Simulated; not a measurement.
Calculated with an electronic-structure code (gas phase, PBE0-D4/def2-TZVP geometries, no zero-point term in ΔE). CBS: MP2 limit from def2 TZ/QZ plus the TZ coupled-cluster correction, frozen cores. Functionals use def2-TZVPP. For Ge outer-core shells are correlated without core-valence functions, which leaves a few kJ/mol of doubt a bond. Scalar relativity is left out up to krypton. One conformer a species, not always the lowest.

`CO[SiH2][GeH3]` + `[SiH3][SiH2][SiH2][SiH3]` → `[SiH3][SiH2][SiH2][SiH2][GeH3]` + `CO[SiH3]`  (formal exchange of groups at a Ge–Si bond)

```csv
species,r2SCANh energy (Eh)
`CO[SiH2][GeH3]`,-2484.60025
`[SiH3][SiH2][SiH2][SiH3]`,-1163.88622
`[SiH3][SiH2][SiH2][SiH2][GeH3]`,-3242.08396
`CO[SiH3]`,-406.40677
```

(1) Work out ΔE.

Largest T1 diagnostic among the species: 0.014.

Results:

(1) ΔE = (-3242.08396) + (-406.40677) − (-2484.60025) − (-1163.88622) = -0.00426 Eh = -11.2 kJ/mol. CCSD(T)/CBS gives -14.6 kJ/mol.

In def2-TZVPP, CCSD(T) changes the Hartree–Fock value by −5.6 kJ/mol (the triples alone add −1.1 kJ/mol) and MP2 changes it by −8.6 kJ/mol. Leaving LDA and LC-ωPBE aside and taking each functional with its dispersion term where it has one, the values, not all of them listed here, spread over 4.5 kJ/mol, from BHLYP-D4 to B2PLYP.

Wall times of runs on species here (9 to 17 atoms): BHLYP-D4/def2-TZVPP single point (4 runs), 2.3 to 4.4 s each on 2 to 4 threads, plus one NVIDIA H100 GPU for one of the runs; PBE0-D4/def2-TZVP vibrational analysis (3 runs), 80 s to 3.4 min each on 2 to 4 threads. They ran on Arm Neoverse V1 or Arm Neoverse V2 (where recorded). Some hosts and some GPUs were shared with other jobs. The program was a development build.
